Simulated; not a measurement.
Saddle point of CH₉FOSi, closed shell (CH₆Si ([CH3][SiH3]) + H₂O + HF → SiH₃F ([F][SiH3]) + CH₄ + H₂O; bonds formed: Si1–F7, C2–H8, H6–O9; bonds broken: Si1–C2, H6–F7, H8–O9), PBE0-D4/def2-TZVP structure:

```xyz
13
angstrom
Si -0.0955 1.2045 0.0185
C 1.1409 -0.3993 -0.3344
H 0.4723 1.7458 -1.2808
H -1.5264 1.1560 -0.4197
H 0.3981 2.2702 0.9285
H -1.1751 -0.8724 0.9797
F -0.6298 0.3132 1.5424
H -0.1765 -0.9562 -0.2026
O -1.1447 -1.5551 0.1988
H 1.4020 -0.5190 -1.3837
H 1.3567 -1.3154 0.2308
H 1.8774 0.2963 0.0951
H -1.8994 -1.3686 -0.3724
```

Energies are electronic, without zero-point energy. Barriers and step energies count from the start structure reached by relaxing down the imaginary mode; all methods use the PBE0-D4 structures, on which another method's saddle can fall below an end. Computed with an electronic-structure code (basis: def2-TZVPP, with def2-QZVPP for the basis limit); correlated methods freeze the cores. B3LYP uses VWN-RPA correlation. Extrapolation: Hartree–Fock as exp(−7.88 √X), correlation as X^−2.97.

```tsv
method	barrier (eV)	step energy (eV)
SPW92	1.086	-0.674
PBE-D4	1.660	-0.860
BLYP-D4	1.897	-1.037
r2SCAN-D4	1.701	-1.041
B97M-V	1.934	-1.103
PBE0-D4	1.854	-0.908
B3LYP-D4	?	-1.062
r2SCAN0-D4	1.865	-1.036
BHLYP-D4	2.240	-1.145
CAM-B3LYP-D4	1.993	-1.080
wB97X-V	1.985	-1.063
wB97M-V	1.912	-1.056
B2PLYP	?	-1.093
PBE-QIDH	1.979	-0.988
RPA on PBE	2.076	-1.115
HF	2.973	-1.367
MP2	?	-1.060
CCSD	2.239	-1.103
CCSD(T)	2.093	-1.060
```

Task: Fill in the withheld barriers. (An estimate is asked for; the value comes from the calculation.)

Result: The calculation gives: B3LYP-D4 2.025; B2PLYP 2.088; MP2 2.002 eV. Each is the energy of the saddle less that of the start structure, by the same method.

For comparison, the barrier by CCSD(T) at an estimated basis limit (MP2 extrapolated from triple and quadruple zeta, plus CCSD(T) − MP2 in triple zeta) is 2.069 eV.

T1 diagnostic: at most 0.011.

Labels in which every atom is bracketed show which atoms are joined, not bond orders.

For scale, one of the runs: CCSD(T)/def2-TZVPP, 261 basis functions, launched by `dft run in.yaml --threads 8 --pin off --events-out ev --progress --plain --max-ram 19148MiB`. Hardware: 8 CPU threads of an Arm Neoverse V2, shared host. Wall time 95 s; peak host memory 6.4 GiB.
